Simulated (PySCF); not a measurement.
## One molecule, a ladder of functionals, a line

Molecule: SMILES C=C1C[C@@H]1[AlH2], C4H7Al.

Atoms are numbered as in `[CH2:1]=[C:2]1[CH2:3][C@@H:4]1[AlH2:5]`. Hydrogens are named by the atom that carries them. Ha(C3) is cis to Al5 on the ring; Ha(C1) is cis to C3; Hb(C3) is trans to Al5 on the ring; Hb(C1) is trans to C3.

GIAO shieldings (ppm, equivalent atoms averaged) in PySCF 2.14.0 with density-fitted response routines on the PBE0-D3(BJ)/def2-SVP geometry, basis pcSseg-2, gas phase, non-relativistic:

| functional | exact exchange (%) | σ(C1) | σ(C4) | σ(C3) | σ(Al5) |
| --- | --- | --- | --- | --- | --- |
| BLYP | 0 | 66.7 | 160.3 | 162.7 | 275.8 |
| BP86 | 0 | 69.7 | 164.6 | 166.5 | 281.1 |
| PBE | 0 | 69.6 | 164.8 | 166.7 | 280.1 |
| B3LYP | 20 | 69.7 | 168.1 | 168.7 | 291.0 |
| PBE0 | 25 | 73.3 | 174.1 | 173.6 | 300.9 |
| BHandHLYP | 50 | 74.6 | 177.9 | 176.3 | 313.9 |
| HF | 100 | 84.8 | 192.4 | 187.2 | 358.4 |

Question: Fit each shielding as a line in the percentage of exact exchange.

Answer: σ(C1) = 68.2 + 0.16 x (rms 1.4 ppm); σ(C4) = 163.6 + 0.29 x (rms 1.9 ppm); σ(C3) = 165.6 + 0.22 x (rms 1.6 ppm); σ(Al5) = 278.3 + 0.78 x (rms 2.7 ppm). The functionals also differ in their semilocal parts, which the line can't hold; Hartree–Fock has no correlation at all.

Question: What does the line predict for mPW1PW91 (25 %), and what does the run give?

Answer: σ(C1): 72.2 predicted, 72.7 computed; σ(C4): 170.8 predicted, 173.7 computed; σ(C3): 171.1 predicted, 173.1 computed; σ(Al5): 297.8 predicted, 303.2 computed ppm.

Cost: 8 timed runs behind this (inputs of 12 atoms) took 26 to 64 s of wall time each (median 48 s), on one thread of Arm Neoverse V1 or Intel Xeon Platinum 8259CL. Of these: HF/pcSseg-2 NMR shielding, 26 s; B3LYP/pcSseg-2 NMR shielding, 39 s; BHandHLYP/pcSseg-2 NMR shielding, 47 s; PBE0/pcSseg-2 NMR shielding, 48 s; BP86/pcSseg-2 NMR shielding, 61 s; PBE/pcSseg-2 NMR shielding, 64 s. This isn't a like-for-like benchmark. The hosts were shared with other jobs, which can slow a run.
